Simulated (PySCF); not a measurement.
Cost against size for one kind of job: GIAO PBE0/pcSseg-1 NMR shielding, non-relativistic, gas phase in PySCF; work: shieldings, ring-centre shieldings, charges and field gradients. Hardware: Intel Xeon at 2.50 GHz, one thread (shared host). Times come from a shared host and carry two figures at best. Peak memory is the resident size of the whole Python process, interpreter and libraries included.

```json
{"species (SMILES)": "CO[C@@H]1C[Si@H]1C", "atoms": "16", "electrons": "56", "basis functions": "159", "SCF cycles": "13", "wall time": "63 s", "peak memory": "0.73 GiB"}
{"species (SMILES)": "[SiH3]c1cnc(Cl)cn1", "atoms": "13", "electrons": "74", "basis functions": "175", "SCF cycles": "14", "wall time": "64 s", "peak memory": "0.94 GiB"}
{"species (SMILES)": "[SiH3]c1ccc(Cl)nn1", "atoms": "13", "electrons": "74", "basis functions": "175", "SCF cycles": "14", "wall time": "61 s", "peak memory": "0.79 GiB"}
{"species (SMILES)": "FC[C@@H]1C[C@H](F)OCC[SiH2]1", "atoms": "22", "electrons": "88", "basis functions": "237", "SCF cycles": "14", "wall time": "2.6 min", "peak memory": "1.1 GiB"}
{"species (SMILES)": "FC[C@@H]1C[C@@H](F)OCC[SiH2]1", "atoms": "22", "electrons": "88", "basis functions": "237", "SCF cycles": "14", "wall time": "?", "peak memory": "?"}
{"species (SMILES)": "CCOC1(C(F)F)C[SiH2]C1", "atoms": "22", "electrons": "88", "basis functions": "237", "SCF cycles": "14", "wall time": "2.4 min", "peak memory": "1.1 GiB"}
{"species (SMILES)": "O[C@@H]1C[C@@H](CF)[SiH2][C@H]1CF", "atoms": "22", "electrons": "88", "basis functions": "237", "SCF cycles": "14", "wall time": "2.6 min", "peak memory": "1.1 GiB"}
```

Q: Estimate the withheld figures.

A: `FC[C@@H]1C[C@@H](F)OCC[SiH2]1`: 2.6 min, 1.1 GiB.
